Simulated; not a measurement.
Results of a calculation; reference values are marked as such.
Dispersion coefficients C6 (hartree bohr^6) between ground-configuration atoms and ions, from the Casimir-Polder integral (3/pi) of alpha_A(iw) alpha_B(iw). Level of theory: scalar-relativistic Kohn-Sham, LDA (Slater exchange, Perdew-Wang correlation), spin-polarised, spherical densities, finite nucleus; open shells are filled with parallel spins first (spin-orbit coupling, left out, can overturn this in heavy ions); Fermi nuclear charge, rms radius of each element as measured or else 0.836 A^(1/3) + 0.57 fm (a radial shooting solver on a logarithmic mesh with Libxc functionals). Response by self-consistent Sternheimer equations with the Hartree and adiabatic LDA kernel, the relativistic mass of each level held fixed and spin-orbit coupling left out. For heavy and open-shell atoms this level of theory can miss by tens of per cent.

| C6 | Ni | C2+ | Ag | Pa | As | Md |
|---|---|---|---|---|---|---|
| Ni | 343.8 |  |  |  |  |  |
| C2+ | 45.24 | 6.503 |  |  |  |  |
| Ag | 347.2 | 46.49 | 353.7 |  |  |  |
| Pa | 934.4 | 117.2 | 940.5 | 2625 |  |  |
| As | 307.5 | 42.42 | 312.8 | 813.8 | 282.1 |  |
| Md | 691.5 | 87.87 | 697.6 | 1926 | 606.2 | 1417 |

Static polarisabilities (bohr^3): Ni ([Ar] 3d8 4s2) 43.91, C2+ ([He] 2s2) 4.249, Ag ([Kr] 4d10 5s1) 44.75, Pa ([Rn] 5f2 6d1 7s2) 153.7, As ([Ar] 3d10 4s2 4p3) 33.23, Md ([Rn] 5f13 7s2) 105.2. The combination rule 2 Ca Cb / ((alpha_b/alpha_a) Ca + (alpha_a/alpha_b) Cb) gives 45.07 for Ag-C2+, against 46.49 from the integral.

Cost: 6 timed runs behind this took 0.41 to 7.2 s of wall time each (median 3.1 s), on one thread (processor not recorded).
